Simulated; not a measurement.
Task: These are the eigenvalues of the occupied orbitals of an atom or ion with whole-number occupations (eV). Calculated with a radial shooting solver on a logarithmic mesh with Libxc functionals: scalar-relativistic Kohn-Sham, PBE, spin-polarised, spherical densities, point nucleus.

1s up: -150482.3
1s down: -150482.3
2s up: -29321.83
2s down: -29321.82
2p up: -23260.19
2p down: -23260.18
3s down: -7638.786
3s up: -7638.785
3p down: -5997.228
3p up: -5997.227
3d down: -4813.736
3d up: -4813.736
4s up: -2060.009
4s down: -2060.005
4p up: -1527.292
4p down: -1527.287
4d up: -1076.191
4d down: -1076.185
4f up: -625.8873
4f down: -625.8841
5s down: -480.8087
5s up: -480.8058
5p down: -309.3140
5p up: -309.3096
5d up: -153.4907
5d down: -153.4902
6s up: -71.0696
6s down: -71.0266
6p up: -32.7032
6p down: -32.5354
5f up: -12.8047
5f down: -12.7522
7s up: -10.1303

Which element is it, and in what charge state? The configuration may be excited. Open shells, if any, are filled with parallel spins first.

Result: Z = 102, nobelium, charge +1: No+ in [Rn] 5f14 7s1. The list shows which subshells hold electrons but not how many an open one holds; the 1s level, -5530.1 hartree, gives Z - s = 105.2 by -(Z - s)^2/2, which with screening and relativity narrows Z to a few neighbours, and the depths of the outer levels then fix element, charge and occupations together.

The calculation behind this took 3.3 s on one thread of Intel Xeon Platinum 8559C. The host was shared with other jobs, which can slow a run.
